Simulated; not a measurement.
## MP2, SCS-MP2 and SOS-MP2 from spin components

System: C2H9OPSi, singlet, geometry from GFN2-xTB. Level: MP2/STO-3G. Sums are taken with unrounded values, so a last digit can differ.

Input for the program:
Input:
```yaml
crystal:
  periodic: [false, false, false]
  atoms:
    - {symbol: C, position_ang: [-1.14429064, -0.94340495, -1.44373883]}
    - {symbol: Si, position_ang: [-0.33280210, 0.11967361, -0.07417998]}
    - {symbol: C, position_ang: [-0.21737733, 1.92539294, -0.67770685]}
    - {symbol: O, position_ang: [-1.17928710, 0.00407345, 1.31986036]}
    - {symbol: P, position_ang: [1.68458708, -0.58245958, 0.62831295]}
    - {symbol: H, position_ang: [-0.52354234, -0.98658888, -2.33290958]}
    - {symbol: H, position_ang: [-1.30009835, -1.96290362, -1.10193438]}
    - {symbol: H, position_ang: [-2.11044678, -0.54338914, -1.73900972]}
    - {symbol: H, position_ang: [0.41283984, 2.01219574, -1.55649319]}
    - {symbol: H, position_ang: [0.20779395, 2.55988061, 0.09424573]}
    - {symbol: H, position_ang: [-1.19477842, 2.32404433, -0.93398847]}
    - {symbol: H, position_ang: [-2.08272039, 0.30315041, 1.38637998]}
    - {symbol: H, position_ang: [1.35296001, -1.92583205, 0.60964929]}
    - {symbol: H, position_ang: [2.23272018, -0.64360954, -0.64232318]}
basis:
  gaussian:
    orbitals: STO-3G
magnetization: {spin_polarized: false}
correlation: {method: mp2}
```

It gave an SCF energy of -776.467110 Eh, a same-spin correlation energy of -0.021157 Eh and an opposite-spin one of -0.186020 Eh.

Work out the MP2, SCS-MP2 (6/5 and 1/3) and SOS-MP2 (1.3 and 0) correlation and total energies.

MP2: -0.186020 + (-0.021157) = -0.207177 Eh, total -776.674287 Eh, as the program printed. SCS-MP2: 1.2 × (-0.186020) + (-0.021157)/3 = -0.230276 Eh, total -776.697386 Eh. SOS-MP2: 1.3 × (-0.186020) = -0.241825 Eh, total -776.708936 Eh. Opposite spins carry 90 % of the MP2 correlation; same-spin pairs are already kept apart by exchange.
